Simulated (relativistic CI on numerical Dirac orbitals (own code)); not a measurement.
# Line list: Forbidden lines, Fl⁸⁸⁺

These numbers are calculated, not measured: Dirac-Coulomb-Breit CI, orbitals from a KLI potential per configuration, QED by a radiative potential, unscaled Slater integrals (own radial code, finite nucleus).

CI space (outside the closed core [Ne]): 3s2 3p6 3d8, 3s2 3p5 3d9, 3s2 3p4 3d10, 3s 3p6 3d9, 3p6 3d10, 3s2 3p6 3d7 4s, 3s 3p5 3d10, 3s2 3p6 3d7 4p, 3s2 3p6 3d7 4d, 3s2 3p4 3d9 4s, 3s2 3p5 3d8 4s, 3s2 3p6 3d7 4f, 3s2 3p6 3d6 4s2, 3s2 3p4 3d9 4p, 3s2 3p6 3d6 4s 4p, 3s2 3p5 3d8 4p. Levels of other configurations are missing.

| λ vac (Å) | Lower | Upper | Type | A (s⁻¹) | E lower (eV) | E upper (eV) |
| --- | --- | --- | --- | --- | --- | --- |
| 2.6136 | 3s2 3p6 3d8 3F_4 [1] | 3s2 3p6 3d7 4s 1H_5 [43] | E2 | 2.72e+10 | 0.00 | 4743.84 |
| 2.6150 | 3s2 3p6 3d8 3F_4 [1] | 3s2 3p6 3d7 4s 5P_3 [42] | E2 | 5.39e+10 | 0.00 | 4741.32 |
| 2.6162 | 3s2 3p6 3d8 3F_4 [1] | 3s2 3p6 3d7 4s 3H_6 [38] | E2 | 1.21e+11 | 0.00 | 4739.13 |
| 2.6204 | 3s2 3p6 3d8 3F_4 [1] | 3s2 3p6 3d7 4s 3F_4 [37] | E2 | 5.55e+10 | 0.00 | 4731.47 |
| 2.6208 | 3s2 3p6 3d8 1D_2 [2] | 3s2 3p6 3d7 4s 3P_0 [45] | E2 | 1.11e+11 | 17.12 | 4747.98 |
| 2.6223 | 3s2 3p6 3d8 1D_2 [2] | 3s2 3p6 3d7 4s 3P_1 [44] | E2 | 1.03e+11 | 17.12 | 4745.27 |
| 2.6234 | 3s2 3p6 3d8 3F_4 [1] | 3s2 3p6 3d7 4s 5F_5 [36] | E2 | 8.83e+10 | 0.00 | 4726.09 |
| 2.6251 | 3s2 3p6 3d8 3F_4 [1] | 3s2 3p6 3d7 4s 3F_3 [35] | E2 | 4.31e+10 | 0.00 | 4723.04 |
| 2.6255 | 3s2 3p6 3d8 1D_2 [2] | 3s2 3p6 3d7 4s 5P_2 [39] | E2 | 6.21e+10 | 17.12 | 4739.47 |
| 2.6278 | 3s2 3p6 3d8 3F_4 [1] | 3s2 3p6 3d7 4s 5F_4 [34] | E2 | 4.05e+10 | 0.00 | 4718.16 |
| 2.6374 | 3s2 3p6 3d8 1D_2 [2] | 3s2 3p6 3d7 4s 5F_4 [34] | E2 | 2.64e+10 | 17.12 | 4718.16 |
| 2.6472 | 3s2 3p6 3d8 1S_0 [3] | 3s2 3p6 3d7 4s 5P_2 [39] | E2 | 1.54e+10 | 55.90 | 4739.47 |
| 2.9233 | 3s2 3p6 3d8 3F_4 [1] | 3s2 3p6 3d7 4s 1D_2 [25] | E2 | 7.25e+10 | 0.00 | 4241.24 |
| 2.9263 | 3s2 3p6 3d8 3F_4 [1] | 3s2 3p6 3d7 4s 3D_3 [24] | E2 | 1.04e+11 | 0.00 | 4236.86 |
| 2.9333 | 3s2 3p6 3d8 3F_3 [4] | 3s2 3p6 3d7 4s 3P_1 [44] | E2 | 1.18e+11 | 518.49 | 4745.27 |
| 2.9343 | 3s2 3p6 3d8 3F_3 [4] | 3s2 3p6 3d7 4s 1H_5 [43] | E2 | 4.39e+10 | 518.49 | 4743.84 |
| 2.9351 | 3s2 3p6 3d8 1D_2 [2] | 3s2 3p6 3d7 4s 1D_2 [25] | E2 | 9.95e+10 | 17.12 | 4241.24 |
| 2.9360 | 3s2 3p6 3d8 3F_4 [1] | 3s2 3p6 3d7 4s 3P_2 [22] | E2 | 7.99e+10 | 0.00 | 4222.86 |
| 2.9360 | 3s2 3p6 3d8 3F_3 [4] | 3s2 3p6 3d7 4s 5P_3 [42] | E2 | 1.63e+10 | 518.49 | 4741.32 |
| 2.9372 | 3s2 3p6 3d8 3F_3 [4] | 3s2 3p6 3d7 4s 5P_1 [40] | E2 | 2.62e+10 | 518.49 | 4739.65 |
| 2.9373 | 3s2 3p6 3d8 3F_3 [4] | 3s2 3p6 3d7 4s 5P_2 [39] | E2 | 8.16e+10 | 518.49 | 4739.47 |
| 2.9382 | 3s2 3p6 3d8 1D_2 [2] | 3s2 3p6 3d7 4s 3D_3 [24] | E2 | 1.52e+10 | 17.12 | 4236.86 |
| 2.9429 | 3s2 3p6 3d8 3F_3 [4] | 3s2 3p6 3d7 4s 3F_4 [37] | E2 | 1.14e+11 | 518.49 | 4731.47 |
| 2.9435 | 3s2 3p6 3d8 3P_2 [5] | 3s2 3p6 3d7 4s 3P_0 [45] | E2 | 1.87e+11 | 535.87 | 4747.98 |
| 2.9459 | 3s2 3p6 3d8 1D_2 [2] | 3s2 3p6 3d7 4s 1P_1 [23] | E2 | 2.31e+11 | 17.12 | 4225.77 |
| 2.9467 | 3s2 3p6 3d8 3F_3 [4] | 3s2 3p6 3d7 4s 5F_5 [36] | E2 | 1.47e+10 | 518.49 | 4726.09 |
| 2.9480 | 3s2 3p6 3d8 1D_2 [2] | 3s2 3p6 3d7 4s 3P_2 [22] | E2 | 5.72e+10 | 17.12 | 4222.86 |
| 2.9482 | 3s2 3p6 3d8 3P_2 [5] | 3s2 3p6 3d7 4s 5P_3 [42] | E2 | 2.18e+10 | 535.87 | 4741.32 |
| 2.9488 | 3s2 3p6 3d8 3F_3 [4] | 3s2 3p6 3d7 4s 3F_3 [35] | E2 | 1.41e+11 | 518.49 | 4723.04 |
| 2.9493 | 3s2 3p6 3d8 3P_2 [5] | 3s2 3p6 3d7 4s 5P_1 [40] | E2 | 4.07e+10 | 535.87 | 4739.65 |
| 2.9502 | 3s2 3p6 3d8 1G_4 [6] | 3s2 3p6 3d7 4s 1H_5 [43] | E2 | 1.88e+11 | 541.33 | 4743.84 |
| 2.9503 | 3s2 3p6 3d8 3F_4 [1] | 3s2 3p6 3d7 4s 3F_4 [21] | E2 | 2.19e+11 | 0.00 | 4202.42 |
| 2.9522 | 3s2 3p6 3d8 3F_3 [4] | 3s2 3p6 3d7 4s 5F_4 [34] | E2 | 1.98e+10 | 518.49 | 4718.16 |
| 2.9536 | 3s2 3p6 3d8 1G_4 [6] | 3s2 3p6 3d7 4s 3H_6 [38] | E2 | 2.11e+10 | 541.33 | 4739.13 |
| 2.9551 | 3s2 3p6 3d8 3P_2 [5] | 3s2 3p6 3d7 4s 3F_4 [37] | E2 | 6.30e+10 | 535.87 | 4731.47 |
| 2.9554 | 3s2 3p6 3d8 3F_4 [1] | 3s2 3p6 3d7 4s 5F_5 [20] | E2 | 6.46e+10 | 0.00 | 4195.11 |
| 2.9574 | 3s2 3p6 3d8 3P_1 [7] | 3s2 3p6 3d7 4s 5P_1 [40] | E2 | 3.56e+10 | 547.31 | 4739.65 |
| 2.9590 | 3s2 3p6 3d8 1G_4 [6] | 3s2 3p6 3d7 4s 3F_4 [37] | E2 | 4.78e+10 | 541.33 | 4731.47 |
| 2.9610 | 3s2 3p6 3d8 3P_2 [5] | 3s2 3p6 3d7 4s 3F_3 [35] | E2 | 1.30e+10 | 535.87 | 4723.04 |
| 2.9623 | 3s2 3p6 3d8 1S_0 [3] | 3s2 3p6 3d7 4s 1D_2 [25] | E2 | 8.81e+10 | 55.90 | 4241.24 |
| 2.9624 | 3s2 3p6 3d8 1D_2 [2] | 3s2 3p6 3d7 4s 3F_4 [21] | E2 | 8.02e+10 | 17.12 | 4202.42 |
| 2.9628 | 3s2 3p6 3d8 1G_4 [6] | 3s2 3p6 3d7 4s 5F_5 [36] | E2 | 8.43e+09 | 541.33 | 4726.09 |
| 2.9645 | 3s2 3p6 3d8 3P_2 [5] | 3s2 3p6 3d7 4s 5F_4 [34] | E2 | 5.62e+09 | 535.87 | 4718.16 |
| 2.9684 | 3s2 3p6 3d8 1G_4 [6] | 3s2 3p6 3d7 4s 5F_4 [34] | E2 | 5.24e+09 | 541.33 | 4718.16 |
| 2.9692 | 3s2 3p6 3d8 3P_1 [7] | 3s2 3p6 3d7 4s 3F_3 [35] | E2 | 3.57e+10 | 547.31 | 4723.04 |

Terms are leading LS components. Brackets give the number of a level in order of energy, since labels repeat. The list gives strong lines, with weight on those to low levels, among the lowest 200 of 1511 levels, so that lines to higher ones, which can be the strongest, are missing. Levels whose partners in the same complex of configurations lie outside the list can be far off, and so can their lines. Rates are taken at the computed energies, electric ones in the length gauge.

At this charge energies of transitions that change n are usually good to better than 1 %, and those within a shell (Δn = 0) to a few per cent.

LS names give the leading component of a level, which can be under half, so a name can repeat, a term be missing and a line seem to break the LS rules.

The run behind this took 1.6 s (wall time) on one thread (processor not recorded).
